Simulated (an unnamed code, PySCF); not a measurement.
Breaking a bond: BrLi, triplet (an excited spin state: the ground state is a singlet).

Levels of theory: FCI = full CI/cc-pVDZ, cores with 3d frozen (unnamed code); ROHF/cc-pVDZ (unnamed code); ROMP2 = MP2 on ROHF/cc-pVDZ, cores with 3d frozen (unnamed code); ROCCSD = unnamed code with CCSD on ROHF/cc-pVDZ, cores with 3d frozen; ROCCSD(T) = CCSD(T) on ROHF/cc-pVDZ, cores with 3d frozen (unnamed code); UHF/cc-pVDZ (unnamed code); UMP2 = unnamed code with MP2 on UHF/cc-pVDZ, cores with 3d frozen; UCCSD = CCSD on UHF/cc-pVDZ, cores with 3d frozen (unnamed code); UCCSD(T) = CCSD(T) on UHF/cc-pVDZ, cores with 3d frozen (unnamed code); ROCCSDT = CCSDT on ROHF/cc-pVDZ, cores with 3d frozen in the unnamed code; ROCCSDT(Q) = CCSDT(Q)/B on ROHF/cc-pVDZ, cores with 3d frozen (unnamed code); UCCSDT = CCSDT on UHF/cc-pVDZ, cores with 3d frozen run with the unnamed code; UCCSDT(Q) = CCSDT(Q) on UHF/cc-pVDZ, cores with 3d frozen in the unnamed code; UKS-PBE0 = unnamed code with unrestricted PBE0/cc-pVDZ; UKS-B3LYP/6-31G* = PySCF 2.14.0 with unrestricted B3LYP/6-31G*, spherical d; UKS-BP86/6-31G* = unrestricted BP86/6-31G*, spherical d (PySCF); UKS-B3LYP/LANL2DZ = unrestricted B3LYP/LANL2DZ, with its core potentials past Ne (PySCF); UMP2/3-21G = unrestricted MP2 (frozen core)/3-21G (PySCF).

Minimum and curvature come from a quartic fit to the scan points round the minimum, the wavenumber from the most abundant isotopes. The energy at the longest distance isn't given for restricted levels, nor where a curve turns over.

```json
[
 {"method": "FCI", "R at the minimum / Å": "4.415", "force constant / mdyn Å⁻¹": "0.000833", "E(8.50 Å) − E(min) / kJ/mol": "1.2", "harmonic wavenumber / cm⁻¹": "14.8"},
 {"method": "ROHF", "R at the minimum / Å": "5.653", "force constant / mdyn Å⁻¹": "0.00135", "E(8.50 Å) − E(min) / kJ/mol": "—", "harmonic wavenumber / cm⁻¹": "18.8"},
 {"method": "ROMP2", "R at the minimum / Å": "4.926", "force constant / mdyn Å⁻¹": "0.00136", "E(8.50 Å) − E(min) / kJ/mol": "—", "harmonic wavenumber / cm⁻¹": "18.9"},
 {"method": "ROCCSD", "R at the minimum / Å": "4.722", "force constant / mdyn Å⁻¹": "0.00114", "E(8.50 Å) − E(min) / kJ/mol": "—", "harmonic wavenumber / cm⁻¹": "17.3"},
 {"method": "ROCCSD(T)", "R at the minimum / Å": "4.517", "force constant / mdyn Å⁻¹": "0.000984", "E(8.50 Å) − E(min) / kJ/mol": "—", "harmonic wavenumber / cm⁻¹": "16.1"},
 {"method": "UHF", "R at the minimum / Å": "5.652", "force constant / mdyn Å⁻¹": "0.00135", "E(8.50 Å) − E(min) / kJ/mol": "0.4", "harmonic wavenumber / cm⁻¹": "18.9"},
 {"method": "UMP2", "R at the minimum / Å": "4.928", "force constant / mdyn Å⁻¹": "0.00137", "E(8.50 Å) − E(min) / kJ/mol": "0.9", "harmonic wavenumber / cm⁻¹": "19.0"},
 {"method": "UCCSD", "R at the minimum / Å": "4.722", "force constant / mdyn Å⁻¹": "0.00114", "E(8.50 Å) − E(min) / kJ/mol": "1.0", "harmonic wavenumber / cm⁻¹": "17.3"},
 {"method": "UCCSD(T)", "R at the minimum / Å": "4.517", "force constant / mdyn Å⁻¹": "0.000983", "E(8.50 Å) − E(min) / kJ/mol": "1.2", "harmonic wavenumber / cm⁻¹": "16.1"},
 {"method": "ROCCSDT", "R at the minimum / Å": "4.436", "force constant / mdyn Å⁻¹": "0.000862", "E(8.50 Å) − E(min) / kJ/mol": "—", "harmonic wavenumber / cm⁻¹": "15.1"},
 {"method": "ROCCSDT(Q)", "R at the minimum / Å": "4.417", "force constant / mdyn Å⁻¹": "0.000835", "E(8.50 Å) − E(min) / kJ/mol": "—", "harmonic wavenumber / cm⁻¹": "14.8"},
 {"method": "UCCSDT", "R at the minimum / Å": "4.432", "force constant / mdyn Å⁻¹": "0.000856", "E(8.50 Å) − E(min) / kJ/mol": "1.2", "harmonic wavenumber / cm⁻¹": "15.0"},
 {"method": "UCCSDT(Q)", "R at the minimum / Å": "4.412", "force constant / mdyn Å⁻¹": "0.000828", "E(8.50 Å) − E(min) / kJ/mol": "1.2", "harmonic wavenumber / cm⁻¹": "14.8"},
 {"method": "UKS-PBE0", "R at the minimum / Å": "3.559", "force constant / mdyn Å⁻¹": "0.00867", "E(8.50 Å) − E(min) / kJ/mol": "2.8", "harmonic wavenumber / cm⁻¹": "47.8"},
 {"method": "UKS-B3LYP/6-31G*", "R at the minimum / Å": "4.955", "force constant / mdyn Å⁻¹": "0.000802", "E(8.50 Å) − E(min) / kJ/mol": "0.2", "harmonic wavenumber / cm⁻¹": "14.5"},
 {"method": "UKS-BP86/6-31G*", "R at the minimum / Å": "3.908", "force constant / mdyn Å⁻¹": "0.00417", "E(8.50 Å) − E(min) / kJ/mol": "0.6", "harmonic wavenumber / cm⁻¹": "33.1"},
 {"method": "UKS-B3LYP/LANL2DZ", "R at the minimum / Å": "4.967", "force constant / mdyn Å⁻¹": "0.000516", "E(8.50 Å) − E(min) / kJ/mol": "0.6", "harmonic wavenumber / cm⁻¹": "11.7"},
 {"method": "UMP2/3-21G", "R at the minimum / Å": "2.981", "force constant / mdyn Å⁻¹": "0.0503", "E(8.50 Å) − E(min) / kJ/mol": "3.2", "harmonic wavenumber / cm⁻¹": "115"}
]
```

The dashes mark the restricted levels, for which the energy at the longest distance isn't given.

The well is very shallow (1.2 kJ/mol with FCI), so small changes in energy move the minimum a long way. No counterpoise correction was made, and in these small bases the basis-set superposition error can be as large as the well itself. Spin–orbit coupling is left out.
